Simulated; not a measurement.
Values are calculated unless marked as measured or tabulated.
Problem. Species: neutral polonium. Configuration: [Xe] 4f14 5d8 6s2 6p6 (not the ground configuration). Level of theory: scalar-relativistic Kohn-Sham, LDA (Slater exchange, Perdew-Wang correlation), spin-polarised, spherical densities, point nucleus; open shells are filled with parallel spins first (spin-orbit coupling, left out, can overturn this in heavy ions) (a radial shooting solver on a logarithmic mesh with Libxc functionals). Some entries of the table are withheld. Estimate them.

| orbital | occ. | eigenvalue (eV) | <1/r> (bohr^-1) |
|---|---|---|---|
| 1s up | 1 | -93231.22 | 105.3 |
| 1s down | 1 | -93231.21 | 105.3 |
| 2s up | 1 | -16839.01 | 24.74 |
| 2s down | 1 | -16838.76 | 24.74 |
| 2p up | 3 | -14367.26 | 21.53 |
| 2p down | 3 | -14367.04 | 21.53 |
| 3s up | 1 | -4096.393 | 9.162 |
| 3s down | 1 | -4096.251 | 9.162 |
| 3p up | 3 | -3393.039 | 8.237 |
| 3p down | 3 | -3392.889 | 8.237 |
| 3d up | 5 | -2697.638 | 7.717 |
| 3d down | 5 | -2697.433 | 7.717 |
| 4s up | 1 | -961.8033 | 3.961 |
| 4s down | 1 | -961.5349 | 3.961 |
| 4p up | 3 | -731.3819 | 3.545 |
| 4p down | 3 | -731.1119 | 3.545 |
| 4d up | 5 | -471.7077 | 3.193 |
| 4d down | 5 | -471.3936 | 3.194 |
| 4f up | 7 | -186.3983 | 2.816 |
| 4f down | 7 | -186.0272 | 2.818 |
| 5s up | 1 | -184.3619 | 1.705 |
| 5s down | 1 | -183.0161 | 1.709 |
| 5p up | 3 | -117.8404 | (1) |
| 5p down | 3 | -116.3265 | (2) |
| 5d up | 5 | -43.0679 | 1.159 |
| 5d down | 3 | -41.5614 | 1.156 |
| 6s up | 1 | -21.2170 | (3) |
| 6s down | 1 | -20.6180 | (4) |
| 6p up | 3 | (5) | 0.5061 |
| 6p down | 3 | (6) | 0.4985 |

Solution. 
(1) 5p up <1/r> (bohr^-1): 1.472
(2) 5p down <1/r> (bohr^-1): 1.474
(3) 6s up <1/r> (bohr^-1): 0.6747
(4) 6s down <1/r> (bohr^-1): 0.6669
(5) 6p up eigenvalue (eV): -7.8535
(6) 6p down eigenvalue (eV): -7.5876

The calculation behind this needed 0.47 s of wall time on one thread (processor not recorded).
